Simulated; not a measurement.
Two members of one family (GaH3 adduct), computed with an electronic-structure code in the gas phase. The two geometries come from different levels. Binding counts from free atoms in the multiplicity of their measured ground term, without zero-point energy. The structures are stationary points that may keep the symmetry of their start.

First: Ga(NH2Me)H3 (singlet, charge 0, PBE-D4/def2-SVP geometry).

Cartesian coordinates in Å:
```
Ga 0.118 1.333 -1.043
N -0.632 -0.174 0.309
C 0.383 -1.143 0.759
H -1.409 -0.650 -0.168
H -1.049 0.319 1.109
H -0.025 -1.907 1.455
H 0.813 -1.652 -0.125
H 1.205 -0.598 1.263
H 0.633 0.365 -2.200
H 1.207 1.982 -0.079
H -1.243 2.126 -1.280
```

```tsv
level	HOMO (eV)	LUMO (eV)	gap (eV)	binding per atom (eV)
PBE-D4/def2-SVP	-6.12	-0.49	5.63	3.20
PBE-D4/def2-TZVP	-6.21	-0.87	5.34	3.18
revPBE-D4/def2-TZVP	-6.18	-0.77	5.40	3.12
B3LYP-D4/def2-TZVP	-7.26	-0.36	6.90	3.17
PBE0-D4/def2-TZVP	-7.45	-0.05	7.40	3.15
```

Second: Ga(SeMe2)H3 (singlet, charge 0, PBE0-D4/def2-SVP geometry).

```xyz
13

Ga   -1.699   -1.142   -0.551
Se    0.847   -0.589   -0.393
C     0.915   -0.214    1.509
C     0.738    1.241   -1.020
H     0.035    0.378    1.793
H     1.846    0.313    1.752
H     0.889   -1.183    2.026
H    -0.130    1.732   -0.559
H     1.668    1.772   -0.782
H     0.600    1.197   -2.108
H    -1.697   -2.535    0.191
H    -1.844   -1.105   -2.124
H    -2.167    0.136    0.266
```

Estimate how these quantities change from the first to the second (second minus first).


| level | Δ HOMO (eV) | Δ LUMO (eV) | Δ gap (eV) | Δ binding per atom (eV) |
| --- | --- | --- | --- | --- |
| PBE-D4/def2-SVP | -0.20 | -0.49 | -0.30 | 0.06 |
| PBE-D4/def2-TZVP | -0.16 | -0.31 | -0.15 | 0.06 |
| revPBE-D4/def2-TZVP | -0.15 | -0.33 | -0.17 | 0.06 |
| B3LYP-D4/def2-TZVP | -0.04 | -0.16 | -0.12 | 0.05 |
| PBE0-D4/def2-TZVP | -0.06 | -0.22 | -0.16 | 0.07 |

Timing: 18 timed runs behind this (inputs of 11 to 13 atoms) needed 0.85 to 40 s of wall time each (median 6.5 s), on 2 to 4 threads of AMD EPYC 7R13 or Arm Neoverse V1. For example: PBE-D4/def2-SVP single point (2 runs, 11 to 13 atoms), 0.85 to 2.5 s each on 2 to 4 threads; PBE0-D4/def2-SVP relaxation (13 atoms), 40 s on 2 threads. The times give a sense of scale, and aren't a controlled comparison. The hosts were shared, so the times are rough. The program was a development build.
